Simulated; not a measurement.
Results of a calculation; reference values are marked as such.
Species: the germanium ion Ge+. Configuration: [Ar] 3d10 4s2 4p1.

Level of theory: Dirac Kohn-Sham, PBE, spin-unpolarised, spherical densities, finite nucleus; open shells fill j = l - 1/2 first; Fermi nuclear charge, rms radius 4.0742 fm (a radial shooting solver on a logarithmic mesh with Libxc functionals).

Energy parts (eV):
part                       energy
total                  -57107.232
kinetic                 58317.537
electron-nucleus      -137547.997
Hartree                 24282.679
exchange-correlation    -2159.452

Orbitals (lengths in bohr, moments of r in powers of bohr):
orbital,occ.,eigenvalue (eV),<r^4>,<r>,small-component weight
1s1/2,2,-10966.76,0.00002275,0.04700,1.34e-02
2s1/2,2,-1380.176,0.004690,0.2098,2.59e-03
2p1/2,2,-1228.620,0.003293,0.1812,2.58e-03
2p3/2,4,-1196.746,0.003516,0.1848,2.53e-03
3s1/2,2,-177.3762,0.3263,0.6241,5.95e-04
3p1/2,2,-127.4132,0.4046,0.6398,5.44e-04
3p3/2,4,-123.1371,0.4324,0.6505,5.30e-04
3d3/2,4,-38.5820,1.160,0.7319,4.00e-04
3d5/2,6,-37.9964,1.197,0.7372,3.96e-04
4s1/2,2,-19.8065,36.26,2.031,7.07e-05
4p1/2,1,-11.3659,95.08,2.531,4.55e-05
4p3/2,0,-11.1229,100.8,2.570,4.43e-05

The highest occupied level is 4p1/2 at -11.366 eV. The electron density at the nucleus is 3.173e+04 e/bohr^3.

The calculation behind this took 0.09 s of wall time on one thread (processor not recorded).
